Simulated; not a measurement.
Results of a calculation; reference values are marked as such.
Correlation energies from several functionals, in hartree. Species: Ir4+ [Xe] 4f14 5d5; Be3+ 1s1; Ra+ [Rn] 7s1; Cn [Rn] 5f14 6d10 7s2. Level of theory: non-relativistic Kohn-Sham, PBE, spin-polarised, spherical densities, point nucleus (a radial shooting solver on a logarithmic mesh with Libxc functionals). Every spin shell is full or empty, so the densities are truly spherical. Functionals are evaluated on that one density, not self-consistently.

| functional | Ir4+ | Be3+ | Ra+ | Cn |
|---|---|---|---|---|
| PW92 | -7.7160 | -0.037695 | -9.1478 | -12.205 |
| VWN5 | -7.7485 | -0.037627 | -9.1840 | -12.251 |
| PZ | -7.7155 | -0.037855 | -9.1586 | -12.223 |
| Wigner | -3.8770 | 0 | -4.6795 | -6.0869 |
| PBE | -4.5042 | -0.0061850 | -5.4054 | -7.4206 |
| PBEsol | -5.0445 | -0.0086474 | -6.0452 | -8.2425 |
| P86 | -5.0567 | 0.0048205 | -6.0784 | -8.2945 |
| PW91 | -4.8413 | -0.0080322 | -5.7973 | -7.9250 |
| AM05 | -7.2723 | -0.032907 | -8.6323 | -11.581 |
| TPSS | -4.5006 | 0 | -5.4012 | -7.4158 |
| revTPSS | -4.5354 | 0 | -5.4459 | -7.4677 |
| SCAN | -4.5302 | 0 | -5.4393 | -7.4755 |
| r2SCAN | -4.5450 | 0 | -5.4600 | -7.4756 |
| B95 | -5.6043 | 0 | -6.7369 | -9.2860 |
| Tao-Mo | -4.4014 | 0 | -5.2874 | -7.2921 |

Time and hardware: 4 timed runs behind this needed 0.1 to 0.54 s of wall time each, on one thread (processor not recorded).
